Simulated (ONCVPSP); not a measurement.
## tungsten (W): ONCV pseudisation with PBE, scalar-relativistic reference atom.

ONCVPSP 4.0.1 was run on this input:

```
# ATOM AND REFERENCE CONFIGURATION
# atsym  z   nc   nv     iexc    psfile
  W 74.00    9    5        4      upf
#
#   n    l    f
    1    0    2.00
    2    0    2.00
    2    1    6.00
    3    0    2.00
    3    1    6.00
    3    2   10.00
    4    0    2.00
    4    1    6.00
    4    2   10.00
    4    3   14.00
    5    0    2.00
    5    1    6.00
    5    2    5.00
    6    0    1.00
#
# PSEUDOPOTENTIAL AND OPTIMIZATION
# lmax
    3
#
#   l,   rc,      ep,       ncon, nbas, qcut
    0    2.05    0.00    3    7    4.60
    1    1.75    0.00    4    7    7.40
    2    2.05    0.00    4    8    6.10
    3    0.55    0.00    4    8   21.30
#
# LOCAL POTENTIAL
# lloc, lpopt,  rc(5),   dvloc0
    4    5    0.50    2.00
#
# VANDERBILT-KLEINMAN-BYLANDER PROJECTORs
# l, nproj, debl
    0    2    3.80
    1    1    2.70
    2    1    0.80
    3    2    3.50
#
# MODEL CORE CHARGE
# icmod, fcfact, rcfact
    3    2.50    1.35
#
# LOG DERIVATIVE ANALYSIS
# epsh1, epsh2, depsh
   -4.00    5.00    0.02
#
# OUTPUT GRID
# rlmax, drl
    6.00    0.01
#
# TEST CONFIGURATIONS
# ncnf
    4
# nvcnf
#   n    l    f
    5
    4    3   14.00
    5    0    2.00
    5    1    6.00
    5    2    4.00
    6    0    2.00
#
    5
    4    3   14.00
    5    0    2.00
    5    1    6.00
    5    2    4.00
    6    0    1.00
#
    5
    4    3   14.00
    5    0    2.00
    5    1    6.00
    5    2    4.00
    6    0    0.00
#
    5
    4    3   14.00
    5    0    2.00
    5    1    6.00
    5    2    3.00
    6    0    0.00
#
```

Command:

```bash
oncvpsp.x < W.dat > W.out
```

The program printed (shortened: citation, most of the input echo, consistency checks and plot data are left out):

```
ONCVPSP  (Optimized Norm-Conservinng Vanderbilt PSeudopotential)
scalar-relativistic version 4.0.1

#   n    l    f        energy (Ha)
    1    0    2.00    -2.5539471E+03
    2    0    2.00    -4.4073968E+02
    2    1    6.00    -3.8539597E+02
    3    0    2.00    -1.0145026E+02
    3    1    6.00    -8.5063793E+01
    3    2   10.00    -6.6230094E+01
    4    0    2.00    -2.0872105E+01
    4    1    6.00    -1.5498039E+01
    4    2   10.00    -8.6897884E+00
    4    3   14.00    -1.1480237E+00
    5    0    2.00    -2.8348226E+00
    5    1    6.00    -1.5216853E+00
    5    2    5.00    -1.2191892E-01
    6    0    1.00    -1.8909384E-01

Reference configufation results
  iterations    32
  all-electron total energy (Ha)   -1.61424568D+04

Begin loop to  construct optimized pseudo wave functions
and semi-local pseudopoentials for all angular momenta

Calculating optimized projector #   1

 for l=   0

    Fraction of norm inside rc  0.987960
    Optimizing pswf for qcut=   4.59 a_B^-1,  ecut=  10.55 Ha
    Residual kinetic energy error=  3.62D-06 Ha

    Energy error per electron        Cutoff
         Ha          eV             Ha
         0.01000     0.27211        5.18
         0.00100     0.02721        6.85
         0.00010     0.00272        8.23
         0.00001     0.00027        9.57

Calculating optimized projector #   2

 for l=   0

    Fraction of norm inside rc  0.126277
    Optimizing pswf for qcut=   4.59 a_B^-1,  ecut=  10.55 Ha
    Residual kinetic energy error=  7.86D-05 Ha

    Energy error per electron        Cutoff
         Ha          eV             Ha
         0.01000     0.27211        3.99
         0.00100     0.02721        5.49
         0.00010     0.00272        9.67
         0.00001     0.00027       41.67

Calculating optimized projector #   1

 for l=   1

    Fraction of norm inside rc  0.872518
    Optimizing pswf for qcut=   7.40 a_B^-1,  ecut=  27.42 Ha
    Residual kinetic energy error=  4.17D-06 Ha

    Energy error per electron        Cutoff
         Ha          eV             Ha
         0.01000     0.27211        8.51
         0.00100     0.02721       17.20
         0.00010     0.00272       22.35
         0.00001     0.00027       26.23

Calculating optimized projector #   1

 for l=   2

    Fraction of norm inside rc  0.547221
    Optimizing pswf for qcut=   6.10 a_B^-1,  ecut=  18.59 Ha
    Residual kinetic energy error=  1.04D-05 Ha

    Energy error per electron        Cutoff
         Ha          eV             Ha
         0.01000     0.27211       10.35
         0.00100     0.02721       13.58
         0.00010     0.00272       16.15
         0.00001     0.00027       19.73

   Wellstate for l =  3  n =  5
     eigenvalue =   2.3520
     asymptotic potential =   2.8520
     half-point radius =  2.0115

Calculating optimized projector #   1

 for l=   3

    Fraction of norm inside rc  0.515713
    Optimizing pswf for qcut=  21.29 a_B^-1,  ecut= 226.74 Ha
    Residual kinetic energy error=  5.16D-02 Ha

    Energy error per electron        Cutoff
         Ha          eV             Ha
         0.01000     0.27211      552.66
         0.00100     0.02721      884.28
         0.00010     0.00272     1154.91

Calculating optimized projector #   2

 for l=   3

    Fraction of norm inside rc  0.053232
    Optimizing pswf for qcut=  21.29 a_B^-1,  ecut= 226.74 Ha
    Residual kinetic energy error=  8.24D-03 Ha

    Energy error per electron        Cutoff
         Ha          eV             Ha
         0.01000     0.27211      223.28
         0.00100     0.02721      371.85
         0.00010     0.00272     1045.80
         0.00001     0.00027     1236.75

Construct Vanderbilt / Kleinmman-Bylander projectors

B matrix Hermiticity error, ll=   0
   1   2    3.3526E-04

  Orthonormal projector coefficients  4.6291E+01  1.7551E+00

B matrix Hermiticity error, ll=   3
   1   2    1.3846E-03

  Orthonormal projector coefficients -1.5247E+02 -2.5235E+01

Model core correction analysis
  based on d2Exc/dn_idn_j

d2excae - all-electron derivatives

   -2.512465D-02   -1.144833D-02   -7.947432D-03   -2.438207D-03
   -8.065669D-04
   -1.144818D-02   -2.840056D-02   -2.457159D-02   -9.586102D-03
   -1.475292D-03
   -7.947339D-03   -2.457160D-02   -2.459064D-02   -1.310748D-02
   -2.430486D-03
   -2.438183D-03   -9.586103D-03   -1.310748D-02   -1.715367D-02
   -1.391922D-02
   -8.065466D-04   -1.475160D-03   -2.430035D-03   -1.391701D-02
   -2.529638D-02

d2excps - pseudofunction derivatives with no core correction

   -4.790433D-02   -2.329270D-02   -1.095934D-02   -2.585055D-03
   -1.674704D-03
   -2.329289D-02   -2.442893D-02   -2.163989D-02   -8.606854D-03
   -1.389440D-03
   -1.095929D-02   -2.163976D-02   -2.483227D-02   -1.344222D-02
   -2.265811D-03
   -2.585036D-03   -8.606806D-03   -1.344223D-02   -1.738070D-02
   -1.388081D-02
   -1.674706D-03   -1.389348D-03   -2.265356D-03   -1.387860D-02
   -2.528194D-02

rms 2nd derivative error    5.846307E-03

rmatch, rhocmatch    0.6614   47.2553

Teter function model core charge with specified parameters

d2excps - pseudofunction derivatives with core correction

   -3.900158D-02   -1.912734D-02   -9.747436D-03   -2.457575D-03
   -1.331240D-03
   -1.912735D-02   -2.257370D-02   -2.052141D-02   -8.463843D-03
   -1.277304D-03
   -9.747354D-03   -2.052126D-02   -2.421311D-02   -1.336732D-02
   -2.195200D-03
   -2.457553D-03   -8.463788D-03   -1.336731D-02   -1.738053D-02
   -1.387134D-02
   -1.331227D-03   -1.277166D-03   -2.194744D-03   -1.386914D-02
   -2.527508D-02

rms 2nd derivative error    3.936196E-03

Pseudoatom total energy -376.218423

Diagnostic tests using Vanderbilt-Kleinman-Bylander pseudopotentials
  1 or more projectors used as specified by nproj input data

   l    rcore       rmatch      e in        delta e   norm test  slope test

   0   2.0609886   2.1235647  -2.8348226   0.0000063   1.0002062   1.0001853
   0   2.0609886   2.1235647  -0.1890938   0.0000139   1.0000779   0.9999386

   1   1.7535983   1.8068413  -1.5216853  -0.0000035   0.9999955   1.0000028

   2   2.0609886   2.1235647  -0.1219189  -0.0000000   1.0000007   1.0000038

   3   0.5527386   0.5695210  -1.1480237   0.0011258   1.0006575   1.0001505
   3   0.5527386   0.5695210   2.3519763  -0.0000288   1.0013835   1.0013835

 Testing for bound ghosts
   n   l    E NL Schr. Eq   E Basis Diag.   E Cutoff

       0                      -38.434608     45.14  WARNING - GHOST(-)
   1   0       -2.834816       -2.834714     45.14
   2   0       -0.189080       -0.172154     45.14

       1                      -24.965157     50.65  WARNING - GHOST(-)
   2   1       -1.521689       -1.521572     50.65

       2                       -6.167533     60.68  WARNING - GHOST(-)
   3   2       -0.121919       -0.117775     60.68

   4   3       -1.146898       -1.078627   1269.70

 Testing for highly-localized positive-energy ghosts
       l    <radius>/rc     E Basis Diag.   E Cutoff

       0        0.323625        0.662827     45.14  WARNING - GHOST(+)

Test configuration 0

   n   l     f        eae           eps        diff
   1   0  2.0000-2553.94714096
   2   0  2.0000 -440.73968271
   2   1  6.0000 -385.39597496
   3   0  2.0000 -101.45025768
   3   1  6.0000  -85.06379327
   3   2 10.0000  -66.23009412
   4   0  2.0000  -20.87210544
   4   1  6.0000  -15.49803889
   4   2 10.0000   -8.68978836
   4   3 14.0000   -1.14802370   -1.14689794    1.13D-03
   5   0  2.0000   -2.83482258   -2.83481624    6.34D-06
   5   1  6.0000   -1.52168532   -1.52168881   -3.50D-06
   5   2  5.0000   -0.12191892   -0.12191895   -3.16D-08
   6   0  1.0000   -0.18909384   -0.18907989    1.39D-05

    Total energies and differences
      AE_ref= -1.61424568D+04  AE_tst= -1.61424568D+04  dif=  0.00D+00
      PS_ref= -3.76218423D+02  PS_tst= -3.76218423D+02  dif= -1.14D-13
      PSP excitation error=  1.14D-13

Test configuration 1

   n   l     f        eae           eps        diff
   1   0  2.0000-2554.01648257
   2   0  2.0000 -440.81249975
   2   1  6.0000 -385.46869021
   3   0  2.0000 -101.52222840
   3   1  6.0000  -85.13576036
   3   2 10.0000  -66.30236720
   4   0  2.0000  -20.94403960
   4   1  6.0000  -15.57010256
   4   2 10.0000   -8.76214472
   4   3 14.0000   -1.22032709   -1.21288238    7.44D-03
   5   0  2.0000   -2.90589091   -2.90330052    2.59D-03
   5   1  6.0000   -1.58764932   -1.58725776    3.92D-04
   5   2  4.0000   -0.16464925   -0.16484511   -1.96D-04
   6   0  2.0000   -0.20995059   -0.20972965    2.21D-04

    Total energies and differences
      AE_ref= -1.61424568D+04  AE_tst= -1.61425134D+04  dif= -5.65D-02
      PS_ref= -3.76218423D+02  PS_tst= -3.76274924D+02  dif= -5.65D-02
      PSP excitation error= -4.77D-05

Test configuration 2

   n   l     f        eae           eps        diff
   1   0  2.0000-2554.29339267
   2   0  2.0000 -441.08744223
   2   1  6.0000 -385.74369191
   3   0  2.0000 -101.79738334
   3   1  6.0000  -85.41091876
   3   2 10.0000  -66.57739252
   4   0  2.0000  -21.21929772
   4   1  6.0000  -15.84531711
   4   2 10.0000   -9.03722917
   4   3 14.0000   -1.49534176   -1.49133797    4.00D-03
   5   0  2.0000   -3.18114191   -3.17976067    1.38D-03
   5   1  6.0000   -1.86379527   -1.86344641    3.49D-04
   5   2  4.0000   -0.43098130   -0.43097386    7.44D-06
   6   0  1.0000   -0.44766545   -0.44751338    1.52D-04

    Total energies and differences
      AE_ref= -1.61424568D+04  AE_tst= -1.61421869D+04  dif=  2.70D-01
      PS_ref= -3.76218423D+02  PS_tst= -3.75948544D+02  dif=  2.70D-01
      PSP excitation error=  3.35D-05

Test configuration 3

   n   l     f        eae           eps        diff
   1   0  2.0000-2554.61257383
   2   0  2.0000 -441.40399517
   2   1  6.0000 -386.06033646
   3   0  2.0000 -102.11383988
   3   1  6.0000  -85.72738216
   3   2 10.0000  -66.89373317
   4   0  2.0000  -21.53583630
   4   1  6.0000  -16.16181158
   4   2 10.0000   -9.35356450
   4   3 14.0000   -1.81143461   -1.81273091   -1.30D-03
   5   0  2.0000   -3.49679521   -3.49747580   -6.81D-04
   5   1  6.0000   -2.17922323   -2.17920683    1.64D-05
   5   2  4.0000   -0.73062511   -0.73050753    1.18D-04

    Total energies and differences
      AE_ref= -1.61424568D+04  AE_tst= -1.61416107D+04  dif=  8.46D-01
      PS_ref= -3.76218423D+02  PS_tst= -3.75372138D+02  dif=  8.46D-01
      PSP excitation error= -1.48D-04

Test configuration 4

psatom: WARNING lschvkbb convergence error n,l,iter=   3   2   5
ea(ii),et,emin,emax -1.458143E-01 -1.603957E-01 -1.603957E-01 -1.603957E-01
run_config: WARNING for fully non-local PS atom, stg. 1
 WARNING no output for configuration 5
```

Note: ghosts flagged at negative energy: s at -1045.9 eV, p at -679.3 eV, d at -167.8 eV; GHOST(+) flagged for s at 18.0 eV. A true bound ghost makes a file unfit for plane-wave use.

The run took about 5.9 s on one core of a shared server CPU.
